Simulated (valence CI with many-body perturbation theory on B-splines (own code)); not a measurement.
# Lv¹⁰²⁺: calculated level list

Method: relativistic CI+MBPT: four valence electrons over a frozen Dirac-Fock core [Ne], radial functions for each j: 11 s, 11 p, 10 d, 8 f, 5 g, 2 h, with the one-electron correlation potential Σ1 (screened to all orders), the two-electron term Σ2, the three-electron term Σ3, Breit, model QED; selected single and double excitations, second order for the rest, scaled by the run's own slope (own B-spline code, finite nucleus).

The last digits are not significant, and no measured levels were compared; by estimate large intervals hold to a few tenths of a per cent, small ones and those within an open d or f shell to about a per cent. Among the levels kept, up to 1100 cm⁻¹ of a level comes from second order outside the variational space, and about a tenth of that is noise between levels of different J, which matters for small intervals. The start configuration was taken from a lighter ion of the sequence.

Levels 46 to 90 of 197, with energies above the lowest level, (3s^2 3p1/2^2) J=0. "Leading %" is the weight of the configuration and term that name the level; weights of strongly mixed levels are sums over their largest components and can fall short. In the jj column 3d3/2^4 stands for four electrons in 3d with j = 3/2. Lifetimes count E1, E2, E3, M1 and M2 decay at the calculated energies, and are blank where another channel may lead or the interval is too uncertain; long ones can be off by a factor of two.

```tsv
No.	Configuration	Term	J	E (eV)	Leading %	Lifetime	Leading jj	Second component
46	3s2.3p.3d	3P°	2	8421.2	22	117 fs	3s^2 3p3/2 3d5/2 (48 %)	20 % 3s2.3p.3d 1D°
47	3s2.3p.3d	3D°	3	8452.1	68	128 fs	3s^2 3p3/2 3d5/2 (98 %)	28 % 3s2.3p.3d 1F°
48	3p3.3d	3P°	0	8454.7	48	28.5 fs	3p1/2^2 3p3/2 3d3/2 (72 %)	16 % 3p3.3d 5D°
49	3p3.3d	3F°	3	8461.0	14	34.5 fs	3p1/2^2 3p3/2 3d3/2 (51 %)	12 % 3p3.3d 3G°
50	3s.3p.3d2	5G°	2	8463.3	25	8.81 fs	3s 3p1/2 3d3/2^2 (52 %)	12 % 3p3.3d 3D°
51	3p3.3d	3D°	1	8467.2	32	13.9 fs	3p1/2^2 3p3/2 3d3/2 (86 %)	23 % 3p3.3d 3P°
52	3s2.3p.3d	1P°	1	8473.8	60	165 fs	3s^2 3p3/2 3d5/2 (99 %)	28 % 3s2.3p.3d 3P°
53	3p3.3d	3F°	3	8492.3	13	4.08 fs	3s 3p1/2 3d3/2^2 (52 %)	11 % 3p3.3d 3G°
54	3s.3p.3d2	3P°	0	8549.3	40	2.60 fs	3s 3p1/2 3d3/2^2 (73 %)	29 % 3s.3p.3d2 5D°
55	3s.3p.3d2	3D°	1	8551.0	33	3.23 fs	3s 3p1/2 3d3/2^2 (99 %)	20 % 3s.3p.3d2 5F°
56	3s.3p.3d2	3D°	1	8564.3	25	2.46 fs	3s 3p1/2 3d3/2^2 (88 %)	14 % 3s.3p.3d2 3P°
57	3s.3p.3d2	3D°	2	8572.1	26	1.88 fs	3s 3p1/2 3d3/2^2 (86 %)	12 % 3s.3p.3d2 5F°
58	3s.3p2.3d	5D	4	8670.3	46	583 fs	3s 3p1/2 3p3/2 3d5/2 (100 %)	34 % 3s.3p2.3d 5F
59	3s.3p2.3d	3P	2	8708.1	35	30.3 fs	3s 3p1/2 3p3/2 3d5/2 (97 %)	17 % 3s.3p2.3d 5P
60	3s.3p2.3d	3G	5	8708.5	66	11.3 ps	3s 3p1/2 3p3/2 3d5/2 (100 %)	34 % 3s.3p2.3d 5F
61	3s.3p2.3d	5P	3	8723.9	37	136 fs	3s 3p1/2 3p3/2 3d5/2 (99 %)	32 % 3s.3p2.3d 3F
62	3s.3p2.3d	3D	3	8741.6	59	30.9 fs	3s 3p1/2 3p3/2 3d5/2 (97 %)	14 % 3s.3p2.3d 3F
63	3s.3p2.3d	3P	1	8749.9	31	120 fs	3s 3p1/2 3p3/2 3d5/2 (100 %)	28 % 3s.3p2.3d 3D
64	3s.3p2.3d	3F	4	8751.2	45	53.9 fs	3s 3p1/2 3p3/2 3d5/2 (97 %)	30 % 3s.3p2.3d 1G
65	3s.3p2.3d	1D	2	8758.3	34	24.6 fs	3s 3p1/2 3p3/2 3d5/2 (98 %)	16 % 3s.3p2.3d 3P
66	3s.3p2.3d	3D	3	8768.5	38	6.23 fs	3s 3p1/2 3p3/2 3d5/2 (87 %)	14 % 3s.3p2.3d 1F
67	3s.3p2.3d	3F	4	8770.3	55	10.4 fs	3s 3p1/2 3p3/2 3d5/2 (86 %)	22 % 3s.3p2.3d 3G
68	3s.3p2.3d	3P	1	8776.1	34	13.3 fs	3s 3p1/2 3p3/2 3d5/2 (87 %)	28 % 3s.3p2.3d 3D
69	3s.3p2.3d	1D	2	8798.5	15	17.9 fs	3s 3p1/2 3p3/2 3d5/2 (78 %)	14 % 3s.3p2.3d 3P
70	3s.3p2.3d	3D	1	8800.3	26	32.1 fs	3s 3p1/2 3p3/2 3d5/2 (94 %)	25 % 3s.3p2.3d 1P
71	3s.3p2.3d	1F	3	8800.5	34	5.75 fs	3s 3p1/2 3p3/2 3d5/2 (85 %)	30 % 3s.3p2.3d 3F
72	3s.3p2.3d	3P	0	8802.5	55	78.5 fs	3s 3p1/2 3p3/2 3d5/2 (98 %)	41 % 3s.3p2.3d 1S
73	3s.3p2.3d	3D	2	8817.8	32	3.62 fs	3s 3p1/2 3p3/2 3d5/2 (99 %)	27 % 3s.3p2.3d 3P
74	3p2.3d2	3F	2	8844.9	41	723 fs	3p1/2^2 3d3/2^2 (99 %)	20 % 3p2.3d2 5G
75	3s2.3d2	3F	3	8871.7	69	2.32 fs	3s^2 3d3/2 3d5/2 (69 %)	10 % 3s.3p2.3d 3F
76	3s2.3d2	1G	4	8885.4	65	2.77 fs	3s^2 3d3/2 3d5/2 (83 %)	18 % 3s2.3d2 3F
77	3s2.3d2	3P	2	8887.5	38	2.35 fs	3s^2 3d3/2 3d5/2 (74 %)	19 % 3s2.3d2 1D
78	3p2.3d2	3P	0	8893.8	59	951 fs	3p1/2^2 3d3/2^2 (99 %)	23 % 3p2.3d2 5D
79	3s2.3d2	3P	1	8897.1	80	2.48 fs	3s^2 3d3/2 3d5/2 (80 %)	7 % 3s.3p2.3d 3P
80	3s.3p.3d2	5G°	3	9091.6	30	188 fs	3s 3p1/2 3d3/2 3d5/2 (93 %)	20 % 3s.3p.3d2 5F°
81	3p3.3d	3F°	4	9092.6	34	19.0 fs	3p1/2^2 3p3/2 3d5/2 (69 %)	16 % 3p3.3d 5D°
82	3s.3p.3d2	5D°	2	9097.5	16	51.9 fs	3s 3p1/2 3d3/2 3d5/2 (77 %)	10 % 3s.3p.3d2 5P°
83	3s.3p.3d2	5D°	1	9110.2	36	176 fs	3s 3p1/2 3d3/2 3d5/2 (97 %)	33 % 3s.3p.3d2 5P°
84	3s.3p.3d2	5G°	4	9113.4	31	69.8 fs	3s 3p1/2 3d3/2 3d5/2 (86 %)	20 % 3s.3p.3d2 3G°
85	3p3.3d	3D°	2	9122.9	18	15.3 fs	3p1/2^2 3p3/2 3d5/2 (64 %)	14 % 3p3.3d 3P°
86	3p3.3d	3D°	3	9141.4	22	24.5 fs	3p1/2^2 3p3/2 3d5/2 (66 %)	10 % 3p3.3d 1F°
87	3s.3p.3d2	3G°	5	9144.9	32	241 fs	3s 3p1/2 3d3/2 3d5/2 (100 %)	31 % 3s.3p.3d2 3H°
88	3s.3p.3d2	3G°	3	9147.1	42	72.2 fs	3s 3p1/2 3d3/2 3d5/2 (100 %)	17 % 3s.3p.3d2 3F°
89	3s.3p.3d2	3H°	4	9152.9	45	53.9 fs	3s 3p1/2 3d3/2 3d5/2 (96 %)	22 % 3s.3p.3d2 1G°
90	3s.3p.3d2	3D°	2	9160.3	25	82.2 fs	3s 3p1/2 3d3/2 3d5/2 (99 %)	11 % 3s.3p.3d2 1D°
```

The run behind this needed 2.2 min of wall time on one thread of Arm Neoverse V1. The host was shared, so the time is rough.
